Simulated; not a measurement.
Neutral californium inside a hard spherical wall (all orbitals vanish at R), configuration held at [Rn] 5f10 7s2 and not refilled when levels cross. All-electron calculation, scalar-relativistic Kohn-Sham, PBE, spin-polarised, spherical densities, point nucleus; open shells are filled with parallel spins first (spin-orbit coupling, left out, can overturn this in heavy ions). Program: a radial shooting solver on a logarithmic mesh with Libxc functionals. Eigenvalues in eV for spin up, with the zero of energy where the potential of the charges vanishes at infinity; a dash marks a level that is unbound or too diffuse for the functional's potential to be trusted. A positive occupied level is held by the wall or, in an anion where self-interaction has pushed it up, behind a barrier. The pressure on the wall is -dE/dV.

R (bohr)  E (hartree)  kinetic (hartree)    e(6s)    e(6p)   e(5f)   e(7s)  e(6d, empty)  e(7p, empty)  pressure (GPa)
free      -32945.8284          40019.314  -57.222  -24.798  -5.031  -4.063        -0.906        -0.890               0
20        -32945.8284          40019.314  -57.222  -24.798  -5.031  -4.063        -0.906        -0.888        < 0.0001
15        -32945.8284          40019.315  -57.220  -24.797  -5.029  -4.062        -0.901        -0.864        0.000120
10        -32945.8265          40019.334  -57.097  -24.674  -4.908  -3.961        -0.749        -0.465          0.0447
3.5       -32944.1490          40026.919  -45.808  -14.023   6.937  19.447        14.544        37.622             467
3         -32942.1575          40035.431  -38.697   -6.576  15.026  39.931        25.772        65.739            1600
2.5       -32936.7663          40056.945  -24.456   10.124  31.207  85.858        50.273        124.10            6600
2         -32919.7661          40119.249   10.302   54.562  66.515  200.48        112.48        260.66           35100

Time and hardware: 8 timed runs behind this took 0.37 to 0.47 s of wall time each (median 0.42 s), on one thread (processor not recorded).
